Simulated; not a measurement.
Harmonic frequencies (cm⁻¹) at PBE0-D4/def2-TZVP from the program: 149, 208, 320, 508, 622, 630, 690, 733, 814, 895, 982, 1058, 1090, 1145, 1188, 1305, 1441, 1468, 1479, 1501, 2230, 2257, 2975, 3046, 3055, 3112, 3139.

Task: Which molecule is it?
A. `CN1C[SiH2]1`
B. `C1NC[SiH2]1`
C. `C/C=N\[SiH3]`
D. `CC[Si]N`

Result: A.

Wall-clock times of runs on species here: PBE0-D4/def2-TZVP vibrational analysis (4 runs), 2.7 to 4.2 min each. They ran on 2 threads of Arm Neoverse V1 or Intel Xeon at 2.8 GHz (where recorded). Some shared hosts; development build.
